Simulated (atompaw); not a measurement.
**bromine (Br): PAW (atompaw) pseudisation with PBE, scalar-relativistic reference atom.**

Br (Z = 35), PAW, made with atompaw 4.2.0.5 (PBE, scalar-relativistic). Core [Ne], reference 3s2 3p6 3d10 4s2 4p4 (charge +1). Waves: 3s (bound): rc 0.75 bohr; 4s (bound): rc 1.10 bohr; 3p (bound): rc 0.85 bohr; 4p (bound): rc 1.10 bohr; 3d (bound): rc 1.10 bohr; 3d channel at -5.25 Ry: rc 1.10 bohr. Local part: ultrasoft scheme with l = 3 at 0 Ry, radius 1.00 bohr. Core correction: smooth core density matched at 0.60 bohr. Augmentation charge: sinc compensation charge, radius 0.85 bohr; PAW radius 1.10 bohr; waves and projectors: custom rrkj vanderbiltortho.

All-electron outer shells of the reference configuration (PBE, scalar-relativistic, ld1.x):

```csv
shell,level (eV),outermost node (bohr),outermost maximum (bohr)
2p,-1539.85,–,0.13
3s,-249.29,0.23,0.48
3p,-184.71,0.21,0.48
3d,-77.92,–,0.43
4s,-30.40,0.67,1.41
4p,-17.47,0.70,1.62
```

Calculated quality:

| Quantity | Value |
| --- | --- |
| Cutoffs needed | 180 Ry and 300 Ry (the cutoffs (Ry, on a coarse ladder) from which the occupation-weighted sum of valence levels, in a spherical-Bessel basis at the reference potential, stays within 10 and 1 mRy of its value at 400 Ry) |
| Ghost test | no extra level below or beside the all-electron valence levels (s, p, d, f tested) (spherical-Bessel basis up to 400 Ry, 20 bohr box) |
| Lowest eigenvalue of the overlap operator | 0.10 (s channel) |
| Overlap eigenvalues printed by atompaw (projector basis) | 0.0623, 0.55, 0.716, 14.1, 319, 4.84e+03 |
| Share of each valence orbital outside the PAW sphere | 3s 1 %, 4s 84 %, 3p 2 %, 4p 91 %, 3d 6 % |

Generation and tests took about 3 s on one core of a shared server CPU.
